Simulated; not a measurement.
`[CH3][Al-]1([Cl])[O]C=CC=[O+]1` + H₂S → `[CH3][Al]([SH])[Cl]` + `O=C/C=C\O`  (ligand exchange at the Al–O bond)

Computed with an electronic-structure code on PBE0-D4/def2-TZVP structures; ΔE is electronic, products minus reactants. CBS: MP2 limit from def2 TZ/QZ plus the TZ coupled-cluster correction, frozen cores. This one scheme is used for every species. Functionals use def2-TZVPP. One conformer a species, not always the lowest.

`[CH3][Al-]1([Cl])[O]C=CC=[O+]1`:

Cartesian coordinates in Å:
```
C -2.181 0.331 1.289
Al -0.574 -0.580 0.716
Cl -0.110 -2.503 1.487
O -0.436 -0.708 -1.110
C 0.586 -0.393 -1.790
C 1.722 0.237 -1.299
C 1.816 0.633 0.029
O 0.939 0.438 0.922
H -2.180 0.492 2.371
H -2.292 1.308 0.810
H -3.074 -0.255 1.053
H 0.538 -0.635 -2.856
H 2.535 0.460 -1.975
H 2.709 1.176 0.353
```

H₂S:

Z-matrix (Å, degrees):
```
S
H 1 1.341
H 1 1.341 2 92.3
```

`[CH3][Al]([SH])[Cl]`:

Z-matrix (Å, degrees):
```
C
Al 1 1.933
H 1 1.094 2 110.6
H 1 1.092 2 111.8 3 120.8
H 1 1.094 2 110.6 3 -118.4
S 2 2.177 1 122.1 3 -121.4
Cl 2 2.102 1 120.9 3 58.6
H 6 1.344 2 93.1 1 -180.0
```

`O=C/C=C\O`:

Z-matrix (Å, degrees):
```
C
C 1 1.428
O 1 1.235 2 123.3
H 1 1.103 2 117.8 3 -180.0
C 2 1.361 1 118.6 3 0.0
H 2 1.080 1 120.8 3 -180.0
O 5 1.306 2 123.5 1 -0.0
H 5 1.088 2 122.4 1 180.0
H 7 1.010 5 105.2 2 -0.0
```

CCSD(T)/CBS gives +35.1 kcal/mol.

(1) Another level gave +35.5 kcal/mol. Which?
A. PBE0-D4/def2-TZVPP
B. r2SCAN0/def2-TZVPP
C. B2PLYP/def2-TZVPP
D. PBE-D4/def2-TZVPP

(2) What do rigid-rotor, harmonic-oscillator terms from PBE0-D4/def2-TZVP frequencies (298.15 K, 1 bar) make of the CCSD(T)/CBS value? (An estimate is asked.)

Largest T1 diagnostic among the species: 0.018.

Results:

(1) B. r2SCAN0 35.5, PBE-D4 29.7, PBE0-D4 32.9, B2PLYP 34.5 kcal/mol.

(2) The program gave: ΔZPE = +1.9 kcal/mol, ΔH = +36.4 kcal/mol, ΔS = 32 J/(mol·K), ΔG = +34.1 kcal/mol. Modes under 50 cm⁻¹ make the entropy rough.

At CCSD(T), def2-SVP lies +1.9 kcal/mol from the extrapolated value and def2-TZVPP +0.3 kcal/mol. From BLYP to BHLYP (50 % exact exchange), in def2-TZVPP and without D4, ΔE moves by +7.2 kcal/mol. Leaving LDA and LC-ωPBE aside and taking each functional with its dispersion term where it has one, the values, not all of them listed here, spread over 10.0 kcal/mol, from PBE-D4 to BHLYP-D4. LDA lies +2.0 kcal/mol from PBE without D4.

CCSD(T)/CBS has its own doubt, a few kJ/mol and more with outer-core shells, so smaller differences from it don't rank the levels.

Wall times of runs on species here (3 to 14 atoms): PBE-D4/def2-TZVPP single point (4 runs), 0.2 to 6 s each on 2 threads, plus one NVIDIA H100 GPU for one of the runs; PBE0-D4/def2-TZVPP single point (4 runs), 0.25 to 3.7 s each on 2 threads, plus one NVIDIA H100 GPU for one of the runs; PBE0-D4/def2-TZVP relaxation (4 runs), 0.6 to 56 s each on 2 threads, plus one NVIDIA H100 GPU for one of the runs; PBE0-D4/def2-TZVP vibrational analysis (4 runs), 2.9 s to 2.3 min each on 2 threads, plus one NVIDIA H100 GPU for one of the runs. The processor was AMD EPYC 7R13 (where recorded). Some hosts and some GPUs were shared with other jobs. The program was a development build.
